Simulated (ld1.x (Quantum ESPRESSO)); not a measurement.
**Configuration tests for Zr (PAW)**

zirconium, PAW, made with ld1.x (Quantum ESPRESSO) 7.5 (Wu–Cohen, scalar-relativistic). Core [Ar] 3d10, reference 4s2 4p6 4d2 5s1 5p0 (charge +1). Waves: 4s (bound): rcut 1.60, rcutus 1.80 bohr; 5s (bound): rcut 1.60, rcutus 1.80 bohr; 4p (bound): rcut 1.95, rcutus 2.20 bohr; 5p (bound, empty): rcut 1.95, rcutus 2.20 bohr; 4d (bound): rcut 1.60, rcutus 1.95 bohr; 4d channel at 0.75 Ry: rcut 1.60, rcutus 1.95 bohr. Local part: all-electron potential smoothed inside 1.50 bohr (lloc = -1). Core correction: Bessel-smoothed model core, default radius (core density twice the valence density). Augmentation charge: BESSEL, radius 1.60 bohr.

Energies are relative to the spin-unpolarised reference configuration 4s2 4p6 4d2 5s1 5p0; without spin polarisation the order of configurations can differ from experiment.

Its overlap operator is not positive definite in a basis up to 400 Ry (lowest eigenvalue p -0.17), so the file is unfit for use: the generalised eigenproblem breaks down once the basis is large enough, and its test numbers describe a broken file.

| valence configuration | charge | ΔE all-electron (eV) | error AE − PS (meV) |
| --- | --- | --- | --- |
| 4s2 4p6 4d2 5s2 5p0 | 0 | -7.182 | +2.4 |
| 4s2 4p6 4d2 5s0 5p0 | +2 | 12.868 | -0.6 |
| 4s2 4p6 4d1 5s0 5p0 | +3 | 35.448 | +4.9 |
| 4s2 4p6 4d2 5s0 5p1 | +1 | 3.770 | +1.4 |
| 4s2 4p6 4d2.5 5s1.5 5p0 | 0 | -6.653 | +1.0 |
| 4s2 4p6 4d2 5s0 5p2 | 0 | -0.878 | +2.4 |
| 4s2 4p6 4d1 5s2 5p1 | 0 | -4.159 | +6.6 |

The ghost test of this file was not conclusive.

The calculation behind this took 4.5 s of wall time on one thread (processor not recorded).
